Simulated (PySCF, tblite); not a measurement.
Isomers of C4H10O2SSi2, one GFN2-xTB conformer each. Single-point energies are computed at PBE0/pcSseg-1 (PySCF, gas phase, no added dispersion term), electronic only.

```
                             SMILES  GFN2-xTB relative energy (kJ/mol)
            CO[SiH2]CC(=C=O)S[SiH3]                              225.4
          C=C(S[SiH2]C[SiH3])C(=O)O                              308.3
      C[C@@H]1CC(=O)O[Si@H]1S[SiH3]                                0.0
CS[Si@@H]1[C@@H](C=O)[C@@H]1O[SiH3]                              307.6
   C#C[SiH2][C@H]([SiH3])S(C)(=O)=O                              549.5
       O=S1(=O)C=C([SiH2][SiH3])CC1                              456.6
```

Conformers: `[CH3:1][O:2][SiH2:3][CH2:4][C:5](=[C:6]=[O:7])[S:8][SiH3:9]` with C1–O2–Si3–C4 180°, O2–Si3–C4–C5 50°, Si3–C4–C5–C6 63°, C4–C5–S8–Si9 82°; `[CH2:1]=[C:2]([S:3][SiH2:4][CH2:5][SiH3:6])[C:7](=[O:8])[OH:9]` with C1–C2–S3–Si4 -178°, C2–S3–Si4–C5 75°, S3–Si4–C5–Si6 178°, C1–C2–C7–O8 178°, C2–C7–O9–H 180°; `[CH3:1][C@@H:2]1[CH2:3][C:4](=[O:5])[O:6][Si@H:7]1[S:8][SiH3:9]` with O6–Si7–S8–Si9 -15°, C1–C2–C3–C4 -152°, C2–C3–C4–O5 -158°, C3–C4–O6–Si7 -6°, C4–O6–Si7–S8 -130°; `[CH3:1][S:2][Si@@H:3]1[C@@H:4]([CH:5]=[O:6])[C@@H:7]1[O:8][SiH3:9]` with C1–S2–Si3–C4 102°, Si3–C4–C5–O6 -123°, C4–C7–O8–Si9 71°; `[CH:1]#[C:2][SiH2:3][C@H:4]([SiH3:5])[S:6]([CH3:7])(=[O:8])=[O:9]` with C2–Si3–C4–Si5 -58°, Si3–C4–S6–C7 -144°; `[O:1]=[S:2]1(=[O:3])[CH:4]=[C:5]([SiH2:6][SiH3:7])[CH2:8][CH2:9]1` with C4–C5–Si6–Si7 103°, O1–S2–C4–C5 -130°, C4–C5–C8–C9 17°, C5–C8–C9–S2 -26°, O1–S2–C9–C8 139°.

Q: What does PBE0/pcSseg-1 give for the same structures?

A: 
| SMILES | PBE0/pcSseg-1 E (Eh) | PBE0/pcSseg-1 (kJ/mol) | GFN2-xTB (kJ/mol) | point group |
| --- | --- | --- | --- | --- |
| C[C@@H]1CC(=O)O[Si@H]1S[SiH3] | -1285.37267 | 0.0 | 0.0 | C1 |
| C=C(S[SiH2]C[SiH3])C(=O)O | -1285.28864 | 220.6 | 308.3 | C1 |
| CO[SiH2]CC(=C=O)S[SiH3] | -1285.26265 | 288.8 | 225.4 | C1 |
| CS[Si@@H]1[C@@H](C=O)[C@@H]1O[SiH3] | -1285.24832 | 326.5 | 307.6 | C1 |
| O=S1(=O)C=C([SiH2][SiH3])CC1 | -1285.17032 | 531.3 | 456.6 | C1 |
| C#C[SiH2][C@H]([SiH3])S(C)(=O)=O | -1285.13003 | 637.1 | 549.5 | C1 |

Both levels put the same isomer lowest; measured from each level's own lowest isomer, the values differ by up to 87.7 kJ/mol (C=C(S[SiH2]C[SiH3])C(=O)O: 308.3 against 220.6). As drawn, the lowest has a C=O bond, a C(=O)–O unit and an Si–O bond, which the highest lacks; the highest has a C≡C bond and an S=O bond, which the lowest lacks.

Q: Which frontier levels, dipoles and rotational constants go with these structures?

A: 
```tsv
SMILES	HOMO (eV, PBE0/pcSseg-1)	LUMO (eV)	dipole (D)	A, B, C (MHz)
C[C@@H]1CC(=O)O[Si@H]1S[SiH3]	-7.57	-0.67	2.67	1424, 769.6, 536.6
C=C(S[SiH2]C[SiH3])C(=O)O	-6.64	-1.90	3.25	1780, 559.6, 456.2
CO[SiH2]CC(=C=O)S[SiH3]	-6.36	-1.38	3.64	1101, 782.2, 594.7
CS[Si@@H]1[C@@H](C=O)[C@@H]1O[SiH3]	-6.93	-1.15	4.32	974.6, 785.1, 479.3
O=S1(=O)C=C([SiH2][SiH3])CC1	-8.00	-1.35	5.36	2270, 482.5, 471.3
C#C[SiH2][C@H]([SiH3])S(C)(=O)=O	-8.25	-0.27	4.02	1693, 705.1, 571.7
```

Q: What happens when harmonic zero-point energies from GFN2-xTB frequencies are added?

A: 
| SMILES | ZPE (kJ/mol) | electronic (kJ/mol) | with ZPE (kJ/mol) |
| --- | --- | --- | --- |
| C[C@@H]1CC(=O)O[Si@H]1S[SiH3] | 346.0 | 0.0 | 0.0 |
| C=C(S[SiH2]C[SiH3])C(=O)O | 327.6 | 220.6 | 202.2 |
| CO[SiH2]CC(=C=O)S[SiH3] | 328.6 | 288.8 | 271.4 |
| CS[Si@@H]1[C@@H](C=O)[C@@H]1O[SiH3] | 333.3 | 326.5 | 313.8 |
| O=S1(=O)C=C([SiH2][SiH3])CC1 | 330.1 | 531.3 | 515.3 |
| C#C[SiH2][C@H]([SiH3])S(C)(=O)=O | 319.8 | 637.1 | 610.9 |

The zero-point energies span 26.2 kJ/mol. The order is unchanged.

Wall times with 19 atoms in the input: PBE0/pcSseg-1 NMR shielding in PySCF (6 runs), 92 s to 1.9 min each. They ran on one thread of Arm Neoverse N1. The times give a sense of scale. The hosts were shared with other jobs.
